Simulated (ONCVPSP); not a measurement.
# How hard is this polonium ONCV potential?

```json
{
  "Element": "Po (Z = 84)",
  "Generator": "ONCVPSP 4.0.1",
  "Type": "optimised norm-conserving Vanderbilt (ONCV)",
  "Functional": "LDA (Perdew-Wang 92)",
  "Relativity": "fully relativistic",
  "Frozen core": "[Xe] 4f14",
  "Valence charge": "16",
  "Reference configuration": "5d10 6s2 6p4",
  "Partial waves": "6s: rc 1.95 bohr, ncon 4, nbas 9, qcut 2.7 1/bohr, 1 projector; 6p: rc 2.45 bohr, ncon 4, nbas 8, qcut 3.5 1/bohr, 2 projectors, debl 0.3 Ha; 5d: rc 1.70 bohr, ncon 4, nbas 8, qcut 9.1 1/bohr, 2 projectors, debl 3.5 Ha",
  "Local potential": "polynomial inside 1.30 bohr (lpopt 2, dvloc0 6 Ha)",
  "Core correction": "Teter function, fcfact 2.5, rcfact 1.3"
}
```

Open shells are filled in proportion to 2j + 1.

Q: For each optimised wave give the share of its norm inside rc, the residual kinetic energy above qcut (Ha) and the cutoffs (Ha) for errors of 10, 1, 0.1 and 0.01 mHa per electron.

A:

```json
{"wave": "6s", "norm inside rc": "0.483", "residual KE": "3.0e-02", "10 mHa": "8.9", "1 mHa": "53.7", "0.1 mHa": "64.3", "0.01 mHa": "84.3"}
{"wave": "6p j=3/2", "norm inside rc": "0.375", "residual KE": "4.7e-04", "10 mHa": "1.9", "1 mHa": "5.4", "0.1 mHa": "17.2", "0.01 mHa": "32.6"}
{"wave": "p projector 2 j=3/2", "norm inside rc": "0.092", "residual KE": "1.8e-04", "10 mHa": "1.3", "1 mHa": "4.6", "0.1 mHa": "7.2", "0.01 mHa": "28.1"}
{"wave": "6p j=1/2", "norm inside rc": "0.533", "residual KE": "7.3e-04", "10 mHa": "1.9", "1 mHa": "5.7", "0.1 mHa": "27.3", "0.01 mHa": "34.4"}
{"wave": "p projector 2 j=1/2", "norm inside rc": "0.081", "residual KE": "2.1e-04", "10 mHa": "1.5", "1 mHa": "3.9", "0.1 mHa": "7.3", "0.01 mHa": "20.6"}
{"wave": "5d j=5/2", "norm inside rc": "0.872", "residual KE": "3.3e-07", "10 mHa": "22.5", "1 mHa": "28.3", "0.1 mHa": "32.8", "0.01 mHa": "36.5"}
{"wave": "d projector 2 j=5/2", "norm inside rc": "0.111", "residual KE": "2.7e-07", "10 mHa": "21.2", "1 mHa": "27.2", "0.1 mHa": "32.2", "0.01 mHa": "36.3"}
{"wave": "5d j=3/2", "norm inside rc": "0.893", "residual KE": "5.8e-07", "10 mHa": "23.5", "1 mHa": "29.2", "0.1 mHa": "33.5", "0.01 mHa": "37.2"}
{"wave": "d projector 2 j=3/2", "norm inside rc": "0.118", "residual KE": "6.6e-07", "10 mHa": "22.2", "1 mHa": "28.5", "0.1 mHa": "33.3", "0.01 mHa": "37.3"}
```

The occupied waves need 54 Ha and 64 Ha for 1 and 0.1 mHa.

Run time: the ONCVPSP run behind this took 6.8 s of wall time on one thread (processor not recorded).
